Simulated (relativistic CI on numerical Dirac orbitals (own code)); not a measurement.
## Inner-shell lines of In³⁵⁺

These numbers are calculated, not measured: Dirac-Coulomb-Breit CI, orbitals from a KLI potential per configuration, model QED, valence Slater integrals scaled by 0.9 (own radial code, finite nucleus).

CI space (outside the closed core 2s2 2p6): 1s2 3s2 3p2, 1s 3s2 3p3, 1s 3s2 3p2 4p, 1s 3s 3p4, 1s2 3s 3p3, 1s 3s 3p3 4p. Levels of other configurations are missing.

The table holds the strongest lines. The upper levels have an inner-shell vacancy. Auger decay, open to those above the ionisation limit, is not computed, and radiative decays to configurations outside the model are missing too. Absolute energies can be off by a few tenths of a per cent, and at this charge the scaling can make term splittings too narrow, so close lines can change order. LS names give the leading component, which can be well under half, for lower levels too. Brackets number the levels in order of energy.

| E (eV) | Upper | Lower | A (s⁻¹) | gA (s⁻¹) |
| --- | --- | --- | --- | --- |
| 27644.1 | 1s 3s2 3p3 5S°_2 [18] | 1s2 3s2 3p2 3P_2 [4] | 1.88e+14 | 9.41e+14 |
| 27645.7 | 1s 3s2 3p3 3P°_2 [16] | 1s2 3s2 3p2 1D_2 [3] | 2.47e+14 | 1.24e+15 |
| 27650.1 | 1s 3s2 3p3 3P°_1 [22] | 1s2 3s2 3p2 1S_0 [5] | 4.16e+14 | 1.25e+15 |
| 27650.5 | 1s 3s2 3p3 3S°_1 [19] | 1s2 3s2 3p2 3P_2 [4] | 4.31e+14 | 1.29e+15 |
| 27650.6 | 1s 3s2 3p3 3D°_3 [20] | 1s2 3s2 3p2 3P_2 [4] | 3.99e+14 | 2.79e+15 |
| 27651.1 | 1s 3s2 3p3 3P°_2 [16] | 1s2 3s2 3p2 3P_1 [2] | 2.83e+14 | 1.42e+15 |
| 27652.5 | 1s 3s2 3p3 3D°_1 [17] | 1s2 3s2 3p2 1D_2 [3] | 5.64e+14 | 1.69e+15 |
| 27657.9 | 1s 3s2 3p3 1D°_2 [21] | 1s2 3s2 3p2 3P_2 [4] | 2.82e+14 | 1.41e+15 |
| 27694.2 | 1s 3s 3p4 5P_3 [26] | 1s2 3s 3p3 5S°_2 [6] | 4.13e+14 | 2.89e+15 |
| 27699.3 | 1s 3s2 3p3 5S°_2 [18] | 1s2 3s2 3p2 3P_1 [2] | 2.40e+14 | 1.20e+15 |
| 27700.3 | 1s 3s2 3p3 3S°_1 [19] | 1s2 3s2 3p2 1D_2 [3] | 2.64e+14 | 7.91e+14 |
| 27700.4 | 1s 3s2 3p3 3D°_3 [20] | 1s2 3s2 3p2 1D_2 [3] | 2.80e+14 | 1.96e+15 |
| 27702.6 | 1s 3s2 3p3 1P°_1 [25] | 1s2 3s2 3p2 1S_0 [5] | 4.91e+14 | 1.47e+15 |
| 27703.4 | 1s 3s2 3p3 3D°_1 [17] | 1s2 3s2 3p2 3P_0 [1] | 8.99e+14 | 2.70e+15 |
| 27705.8 | 1s 3s2 3p3 3S°_1 [19] | 1s2 3s2 3p2 3P_1 [2] | 1.10e+15 | 3.29e+15 |
| 27707.7 | 1s 3s2 3p3 1D°_2 [21] | 1s2 3s2 3p2 1D_2 [3] | 1.12e+15 | 5.62e+15 |
| 27707.9 | 1s 3s 3p4 3P_2 [27] | 1s2 3s 3p3 5S°_2 [6] | 9.84e+14 | 4.92e+15 |
| 27709.8 | 1s 3s2 3p3 3P°_2 [24] | 1s2 3s2 3p2 3P_2 [4] | 7.73e+14 | 3.86e+15 |
| 27712.4 | 1s 3s2 3p3 3P°_1 [22] | 1s2 3s2 3p2 1D_2 [3] | 5.91e+14 | 1.77e+15 |
| 27715.1 | 1s 3s2 3p3 1P°_1 [25] | 1s2 3s2 3p2 3P_2 [4] | 1.10e+15 | 3.30e+15 |
| 27716.6 | 1s 3s 3p4 5P_1 [28] | 1s2 3s 3p3 5S°_2 [6] | 6.55e+14 | 1.96e+15 |
| 28740.0 | 1s 3s 3p3 4p 7P_3 [73] | 1s2 3s 3p3 5S°_2 [6] | 1.14e+14 | 7.96e+14 |
| 28752.5 | 1s 3s2 3p2 4p 3D°_3 [49] | 1s2 3s2 3p2 1D_2 [3] | 1.29e+14 | 9.01e+14 |
| 28761.5 | 1s 3s2 3p2 4p 3D°_3 [69] | 1s2 3s2 3p2 3P_2 [4] | 1.33e+14 | 9.28e+14 |
| 28764.1 | 1s 3s 3p3 4p 5P_2 [88] | 1s2 3s 3p3 5S°_2 [6] | 1.99e+14 | 9.93e+14 |
| 28765.8 | 1s 3s 3p3 4p 5P_3 [90] | 1s2 3s 3p3 5S°_2 [6] | 1.98e+14 | 1.39e+15 |
| 28776.5 | 1s 3s 3p3 4p 5P_3 [96] | 1s2 3s 3p3 5S°_2 [6] | 1.50e+14 | 1.05e+15 |
| 28776.6 | 1s 3s2 3p2 4p 3D°_1 [45] | 1s2 3s2 3p2 3P_0 [1] | 3.45e+14 | 1.04e+15 |
| 28779.1 | 1s 3s2 3p2 4p 3D°_3 [62] | 1s2 3s2 3p2 1D_2 [3] | 2.11e+14 | 1.48e+15 |
| 28780.6 | 1s 3s2 3p2 4p 3P°_2 [59] | 1s2 3s2 3p2 3P_1 [2] | 1.87e+14 | 9.35e+14 |
| 28782.0 | 1s 3s2 3p2 4p 3D°_3 [63] | 1s2 3s2 3p2 1D_2 [3] | 1.42e+14 | 9.92e+14 |
| 28784.0 | 1s 3s2 3p2 4p 3P°_2 [79] | 1s2 3s2 3p2 3P_2 [4] | 3.02e+14 | 1.51e+15 |
| 28785.3 | 1s 3s2 3p2 4p 1P°_1 [89] | 1s2 3s2 3p2 1S_0 [5] | 2.95e+14 | 8.84e+14 |
| 28785.4 | 1s 3s2 3p2 4p 1D°_2 [65] | 1s2 3s2 3p2 1D_2 [3] | 1.83e+14 | 9.14e+14 |
| 28785.6 | 1s 3s2 3p2 4p 3D°_3 [81] | 1s2 3s2 3p2 3P_2 [4] | 2.51e+14 | 1.76e+15 |

Cost: the calculation behind this took 0.29 s of wall time on one thread (processor not recorded).
